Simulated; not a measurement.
Reaction (ligand exchange at a B–C bond): `B[CH2][SnH2][F]` + `C=CCN` → `BNCC=C` + `[CH3][SnH2][F]`

Computed with an electronic-structure code on PBE0-D4/def2-TZVP structures; ΔE is electronic, products minus reactants. CBS: MP2 limit from def2 TZ/QZ plus the TZ coupled-cluster correction, frozen cores. DFT in def2-TZVPP. def2 core potentials past Kr. For Sn outer-core shells are correlated without core-valence functions, which leaves a few kJ/mol of doubt a bond. Each species was taken in one conformer, which may not be the lowest.

```json
{"level": "ωB97X-V", "ΔE (kJ/mol)": "-136.8"}
{"level": "HF/CBS(def2)", "ΔE (kJ/mol)": "-138.2"}
```

(1) What does CCSD(T)/CBS give? (Estimate.)

Largest T1 diagnostic among the species: 0.013.

Results:

(1) The calculation gave: -133.0 kJ/mol. The listed levels differ from it by -3.8, -5.2 kJ/mol.

In def2-TZVPP, CCSD(T) changes the Hartree–Fock value by +3.3 kJ/mol (the triples alone add +0.1 kJ/mol) and MP2 changes it by +3.3 kJ/mol.

CCSD(T)/CBS has its own doubt, a few kJ/mol and more with outer-core shells, so smaller differences from it don't rank the levels.

Wall times of runs on species here (8 to 13 atoms): PBE0-D4/def2-TZVPP single point (4 runs), 1.4 to 2.7 s each; PBE0-D4/def2-TZVP vibrational analysis (3 runs), 86 s to 2.8 min each. They ran on 2 to 4 threads of Arm Neoverse V1 or Intel Xeon 6975P-C (where recorded). Some hosts were shared, and the program was a development build.
